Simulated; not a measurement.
Values are calculated unless marked as measured or tabulated.
Np, configuration [Rn] 5f4 6d1 7s2. Code: a radial shooting solver on a logarithmic mesh with Libxc functionals. Model: scalar-relativistic Kohn-Sham, BP86, spin-polarised, spherical densities, finite nucleus; open shells are filled with parallel spins first (spin-orbit coupling, left out, can overturn this in heavy ions); Fermi nuclear charge, rms radius 5.7436 fm.

X-ray form factor f0, the Fourier transform of the density (f0(0) = 93):

sin(theta)/lambda (1/angstrom),f0 (electrons)
0.05,91.260
0.1,87.236
0.15,82.607
0.2,78.006
0.25,73.573
0.3,69.403
0.4,62.070
0.5,55.975
0.6,50.785
0.8,42.335
1,35.885
1.25,29.675
1.5,24.731
2,17.902

Run time: the run behind this needed 0.36 s on one thread (processor not recorded).
